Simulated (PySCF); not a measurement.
Ge(H)(Me)2(OH) (C2H8GeO), SMILES [GeH]([CH3])([OH])[CH3].

Coordinates come from a PBE0-D3(BJ)/def2-SVP optimisation. The structure was generated by enumeration, and PubChem lists no compound with its InChIKey, so it may never have been made. One conformer was computed; it need not be the lowest.

Two levels are set side by side: PBE/def2-TZVP (PySCF) and B3LYP/def2-TZVP (PySCF). Same geometry, gas phase. Differences are taken from unrounded values.

```csv
quantity,PBE
orbital gap (eV),6.22
highest occupied level (eV),-6.38
lowest empty level (eV),-0.16
dipole moment (D),2.07
mean polarisability (bohr³),60.3
```

These are the PBE values. What does B3LYP give? (The exact figures need the calculation; the answer reports its results.)


| quantity | B3LYP | PBE minus B3LYP |
|---|---|---|
| orbital gap (eV) | 7.99 | -1.77 |
| highest occupied level (eV) | -7.64 | 1.27 |
| lowest empty level (eV) | 0.34 | -0.50 |
| dipole moment (D) | 2.15 | -0.08 |
| mean polarisability (bohr³) | 58.6 | 1.7 |

Without exact exchange PBE keeps part of each electron's self-repulsion, which lifts occupied levels and narrows the gap. Differences between two approximate levels are no errors against the true value.

Rough cost on one machine, each run with all the roots and properties that it gave: B3LYP against PBE within a factor of 2.
